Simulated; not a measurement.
All-electron atom: Ac LII in [Kr] 4f2 (not the ground configuration). Calculated with a radial shooting solver on a logarithmic mesh with Libxc functionals: Dirac Kohn-Sham, PBE, spin-unpolarised, spherical densities, finite nucleus; open shells are shared between the two j in proportion to 2j + 1; Fermi nuclear charge, rms radius 5.6697 fm.

Normalised radial functions P(r) = r R(r) (large component), r in bohr:

| r | 4p1/2 | 4f5/2 | 4f7/2 |
|---|---|---|---|
| 0.002097 | 0.1010 | 0.0000 | 0.0000 |
| 0.003006 | 0.1470 | 0.0000 | 0.0000 |
| 0.004274 | 0.2146 | 0.0000 | 0.0000 |
| 0.006127 | 0.3168 | 0.0001 | 0.0001 |
| 0.008781 | 0.4618 | 0.0003 | 0.0002 |
| 0.01259 | 0.6486 | 0.0012 | 0.0009 |
| 0.0179 | 0.8393 | 0.0040 | 0.0033 |
| 0.02565 | 0.9442 | 0.0133 | 0.0116 |
| 0.03677 | 0.7742 | 0.0427 | 0.0386 |
| 0.05228 | 0.1659 | 0.1236 | 0.1148 |
| 0.07494 | -0.7920 | 0.3282 | 0.3116 |
| 0.1074 | -1.3328 | 0.7487 | 0.7231 |
| 0.154 | -0.4713 | 1.3881 | 1.3601 |
| 0.2189 | 1.3504 | 1.9351 | 1.9201 |
| 0.3138 | 2.1285 | 1.8555 | 1.8638 |
| 0.4497 | 1.1339 | 1.0243 | 1.0422 |
| 0.6395 | 0.2182 | 0.2674 | 0.2760 |
| 0.9166 | 0.0103 | 0.0219 | 0.0230 |

4p1/2: eigenvalue -3336.4 eV, 2 radial nodes at r = 0.0559, 0.169 bohr, <r> = 0.304 bohr, 90 % of the charge inside 0.436 bohr. 4f5/2: eigenvalue -2565.0 eV, 0 radial nodes, <r> = 0.292 bohr, 90 % of the charge inside 0.431 bohr. 4f7/2: eigenvalue -2548.8 eV, 0 radial nodes, <r> = 0.295 bohr, 90 % of the charge inside 0.434 bohr.

Run time: the run behind this took 0.14 s of wall time on one thread of Arm Neoverse N1. The host was shared, so the time is rough.
